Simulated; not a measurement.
The numbers below are computed, except where a source is named.
Correlation energies from several functionals, in hartree. Species: Pd [Kr] 4d10; Se16+ [Ar]; As [Ar] 3d10 4s2 4p3. Level of theory: non-relativistic Kohn-Sham, PBE, spin-polarised, spherical densities, point nucleus (a radial shooting solver on a logarithmic mesh with Libxc functionals). Every spin shell is full or empty, so the densities are truly spherical. Functionals are evaluated on that one density, not self-consistently.

| functional | Pd | Se16+ | As |
|---|---|---|---|
| PW92 | -4.3417 | -1.8802 | -2.9270 |
| VWN5 | -4.3608 | -1.8886 | -2.9411 |
| PZ | -4.3395 | -1.8803 | -2.9214 |
| Wigner | -2.4561 | -0.98434 | -1.6709 |
| Chachiyo | -4.2824 | -1.8586 | -2.8820 |
| P86 | -2.7351 | -1.0382 | -1.7725 |
| PW91 | -2.6075 | -0.95015 | -1.6918 |
| OP (B88) | -2.2471 | -0.88827 | -1.4963 |
| revTPSS | -2.4470 | -0.85605 | -1.5859 |
| SCAN | -2.4189 | -0.83094 | -1.5690 |
| B95 | -2.9222 | -1.1306 | -1.8590 |
| Tao-Mo | -2.3294 | -0.78783 | -1.4861 |

Time and hardware: 3 timed runs behind this took 0.18 to 0.31 s of wall time each, on one thread (processor not recorded).
